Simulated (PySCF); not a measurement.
**Rn⁵⁸⁺: ionisation energy**

Rn⁵⁸⁺ [Ar] 3d10 → Rn⁵⁹⁺ [Ar] 3d9 [3d3/2^4 3d5/2^5, M_J = 5/2], as a difference of total energies. All numbers are calculated (PySCF 2.14, the two-component X2C-1e Hamiltonian, in an uncontracted even-tempered set (15 s from 18 bohr⁻², ratio 2.8; 13 p from 23 bohr⁻², ratio 2.8; 8 d from 23 bohr⁻², ratio 2.8; 3 f from 84 bohr⁻², ratio 3)). Correlated levels: [Ne] frozen; the 72 highest virtual spinors dropped. "Screened" scales the spin-orbit matrix elements by Boettger's factors to mimic the two-electron term; Breit and QED terms are absent.

| method | ionisation energy (eV) |
| --- | --- |
| GHF (spin-free) | 6228.3 |
| GMP2 (spin-free) | 6229.7 |
| GHF (screened spin-orbit) | 6171.7 |
| GMP2 (screened spin-orbit) | 6173.0 |

Breit and QED terms and the two-electron picture change are absent.

The spin-free rows lack the spin-orbit shift.

For comparison: 6169 ± 6 eV (theoretical estimate listed by NIST; NIST Atomic Spectra Database, ionization energies).
